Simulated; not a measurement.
Born–Oppenheimer molecular dynamics of C2H8AsN (12 atoms, charge 0, multiplicity 1). It starts at the highest image of a converged band. Of that band: Neighbouring images differ by up to 1.8 eV, so the band resolves the path poorly. A vibrational analysis at the climbing image gives one clearly imaginary mode, 1083i cm⁻¹: a first-order saddle point.

All numbers below come from an electronic-structure code, RKS PBE-D4/def2-SVP.

```
ensemble                      : NVE (velocity Verlet)
time step                     : 0.5 fs
steps asked                   : 200
starting velocities drawn for : 300 K
seed                          : 6251
```

Frames 1 fs apart, positions in Å.

Velocities at 20.0 fs (Å/ps):

```
C 0.73 -4.01 -1.90
C -5.08 -3.20 3.84
As 3.25 3.62 -1.84
N 1.69 -7.52 -3.36
H 11.11 -1.17 5.53
H -7.43 6.43 5.95
H 1.15 -4.50 -4.96
H -1.46 22.95 8.98
H 5.33 6.21 4.09
H -51.27 -51.06 71.15
H -141.83 -81.50 8.67
H -28.46 24.31 61.01
```

```xyz
12
Properties=species:S:1:pos:R:3 time_fs=20.0 energy_less_start_eV=-2.072 T=1904
C 0.001 1.711 -0.371
C -0.654 0.392 0.127
As 0.744 -0.991 0.106
N -0.377 -2.483 0.506
H -0.766 2.525 -0.420
H 0.872 1.958 0.269
H 0.439 1.607 -1.365
H -1.159 0.515 1.060
H -1.548 0.126 -0.505
H 1.327 -0.485 1.514
H -1.111 -3.064 -0.395
H 0.175 -3.194 1.022
12
Properties=species:S:1:pos:R:3 time_fs=21.0 energy_less_start_eV=-1.589 T=1531
C 0.002 1.707 -0.372
C -0.659 0.389 0.131
As 0.748 -0.988 0.104
N -0.376 -2.491 0.502
H -0.753 2.523 -0.414
H 0.863 1.966 0.276
H 0.441 1.602 -1.373
H -1.161 0.539 1.076
H -1.540 0.131 -0.502
H 1.273 -0.540 1.584
H -1.235 -3.134 -0.371
H 0.144 -3.170 1.081
12
Properties=species:S:1:pos:R:3 time_fs=22.0 energy_less_start_eV=-1.325 T=1327
C 0.002 1.702 -0.374
C -0.665 0.387 0.133
As 0.751 -0.984 0.102
N -0.377 -2.500 0.497
H -0.737 2.523 -0.406
H 0.853 1.978 0.285
H 0.442 1.595 -1.385
H -1.163 0.562 1.104
H -1.527 0.133 -0.504
H 1.214 -0.602 1.647
H -1.323 -3.179 -0.319
H 0.111 -3.150 1.134
12
Properties=species:S:1:pos:R:3 time_fs=23.0 energy_less_start_eV=-1.290 T=1301
C 0.002 1.697 -0.375
C -0.670 0.386 0.134
As 0.754 -0.981 0.100
N -0.380 -2.510 0.491
H -0.720 2.524 -0.398
H 0.842 1.991 0.294
H 0.441 1.588 -1.398
H -1.161 0.584 1.135
H -1.514 0.132 -0.510
H 1.150 -0.670 1.701
H -1.372 -3.199 -0.239
H 0.074 -3.133 1.183
12
Properties=species:S:1:pos:R:3 time_fs=24.0 energy_less_start_eV=-1.506 T=1468
C 0.002 1.692 -0.376
C -0.675 0.386 0.137
As 0.757 -0.977 0.098
N -0.385 -2.522 0.484
H -0.705 2.529 -0.389
H 0.830 2.005 0.304
H 0.439 1.580 -1.409
H -1.153 0.601 1.163
H -1.503 0.126 -0.521
H 1.084 -0.743 1.743
H -1.380 -3.192 -0.137
H 0.033 -3.118 1.226
12
Properties=species:S:1:pos:R:3 time_fs=25.0 energy_less_start_eV=-1.970 T=1823
C 0.002 1.686 -0.377
C -0.680 0.388 0.140
As 0.760 -0.974 0.097
N -0.392 -2.535 0.476
H -0.692 2.537 -0.382
H 0.818 2.018 0.312
H 0.435 1.572 -1.415
H -1.139 0.613 1.181
H -1.496 0.116 -0.538
H 1.016 -0.820 1.770
H -1.346 -3.156 -0.014
H -0.013 -3.102 1.262
12
Properties=species:S:1:pos:R:3 time_fs=26.0 energy_less_start_eV=-2.450 T=2183
C 0.002 1.680 -0.378
C -0.685 0.391 0.143
As 0.763 -0.971 0.096
N -0.401 -2.549 0.468
H -0.683 2.547 -0.376
H 0.805 2.030 0.318
H 0.428 1.565 -1.416
H -1.119 0.618 1.188
H -1.491 0.102 -0.556
H 0.948 -0.898 1.781
H -1.275 -3.095 0.121
H -0.061 -3.084 1.293
12
Properties=species:S:1:pos:R:3 time_fs=27.0 energy_less_start_eV=-2.130 T=1925
C 0.003 1.674 -0.379
C -0.689 0.396 0.147
As 0.765 -0.968 0.095
N -0.409 -2.563 0.460
H -0.677 2.558 -0.373
H 0.794 2.038 0.321
H 0.420 1.559 -1.411
H -1.095 0.617 1.183
H -1.487 0.086 -0.574
H 0.882 -0.975 1.776
H -1.188 -3.017 0.254
H -0.111 -3.061 1.318
12
Properties=species:S:1:pos:R:3 time_fs=28.0 energy_less_start_eV=-1.045 T=1133
C 0.003 1.669 -0.380
C -0.694 0.401 0.151
As 0.767 -0.966 0.094
N -0.413 -2.576 0.454
H -0.673 2.567 -0.373
H 0.784 2.043 0.322
H 0.412 1.553 -1.403
H -1.070 0.610 1.171
H -1.482 0.070 -0.587
H 0.821 -1.049 1.755
H -1.151 -2.959 0.363
H -0.157 -3.032 1.340
12
Properties=species:S:1:pos:R:3 time_fs=29.0 energy_less_start_eV=-1.643 T=1554
C 0.002 1.665 -0.381
C -0.698 0.407 0.154
As 0.769 -0.964 0.094
N -0.408 -2.585 0.450
H -0.670 2.572 -0.376
H 0.778 2.043 0.322
H 0.405 1.548 -1.395
H -1.048 0.598 1.158
H -1.475 0.056 -0.594
H 0.765 -1.118 1.720
H -1.237 -2.949 0.440
H -0.195 -2.997 1.363
12
Properties=species:S:1:pos:R:3 time_fs=30.0 energy_less_start_eV=-1.945 T=1792
C 0.001 1.661 -0.380
C -0.701 0.413 0.156
As 0.771 -0.962 0.094
N -0.397 -2.592 0.446
H -0.667 2.572 -0.382
H 0.775 2.040 0.319
H 0.400 1.542 -1.389
H -1.032 0.584 1.151
H -1.465 0.043 -0.592
H 0.718 -1.180 1.674
H -1.396 -2.956 0.496
H -0.221 -2.957 1.388
12
Properties=species:S:1:pos:R:3 time_fs=31.0 energy_less_start_eV=-1.468 T=1435
C -0.001 1.659 -0.379
C -0.703 0.419 0.156
As 0.772 -0.961 0.094
N -0.386 -2.600 0.443
H -0.664 2.567 -0.391
H 0.777 2.033 0.315
H 0.398 1.536 -1.387
H -1.024 0.569 1.156
H -1.453 0.032 -0.582
H 0.678 -1.234 1.622
H -1.552 -2.949 0.537
H -0.238 -2.914 1.415
```

Of the whole run (100 fs, mean temperature of the second half 1487 K): The conserved energy stayed within 3.6 meV per atom of its start (net change 2.1 meV per atom), so there is no drift, though single steps change it by up to 52 meV in the whole system, a sign of fast motions only just resolved. The system heated up, since it started high on the potential surface and ran downhill. A run of 0.1 ps of so small a system gives no equilibrium averages. The orbitals stay closed-shell, which can raise the energy where a bond breaks towards radicals; this wasn't checked here.

Run time: 7.2 min on 2 threads of Arm Neoverse V1, with other jobs on the host, peak memory 0.17 GiB.
